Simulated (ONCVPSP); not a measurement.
Cutoff test, In, ONCV

ONCVPSP 4.0.1 input, shortened (lines: element, Z, core and valence counts, functional; n l f; lmax; l rc ep ncon nbas qcut; lloc lpopt rc5 dvloc0; l nproj debl; icmod fcfact rcfact), LDA (Perdew-Wang 92), scalar-relativistic:

```
  In 49.00    8    3  -001012      upf
    1    0    2.00
    2    0    2.00
    2    1    6.00
    3    0    2.00
    3    1    6.00
    3    2   10.00
    4    0    2.00
    4    1    6.00
    4    2   10.00
    5    0    2.00
    5    1    1.00
    2
    0    1.75    0.00    4    7    3.10
    1    2.60    0.00    4    7    3.30
    2    1.15    0.00    4    8    8.00
    2    5    1.15    0.00
    0    2    3.20
    1    2    2.40
    2    0    3.90
    0    0.00    0.00
```

Q: For each optimised wave give the share of its norm inside rc, the residual kinetic energy above qcut (Ha) and the cutoffs (Ha) for errors of 10, 1, 0.1 and 0.01 mHa per electron.

A:

```tsv
wave	norm inside rc	residual KE	10 mHa	1 mHa	0.1 mHa	0.01 mHa
5s	0.172	3.1e-03	3.5	26.5	39.8	57.8
s projector 2	0.108	1.6e-01	41.5	55.4	65.3	99.8
5p	0.258	1.9e-04	1.0	3.9	7.2	19.0
p projector 2	0.182	2.6e-02	6.2	13.2	25.5	29.2
4d	0.547	5.5e-03	29.8	64.0	167.1	191.6
```

The occupied waves need 64 Ha and 167 Ha for 1 and 0.1 mHa. Note: ghosts flagged at negative energy: s at -4.7 eV; GHOST(+) flagged for p at 29.2 eV. A true bound ghost makes a file unfit for plane-wave use. 3 of 4 tests not solved or not reliable.

Time and hardware: the ONCVPSP run behind this took 3 s on one thread (processor not recorded).
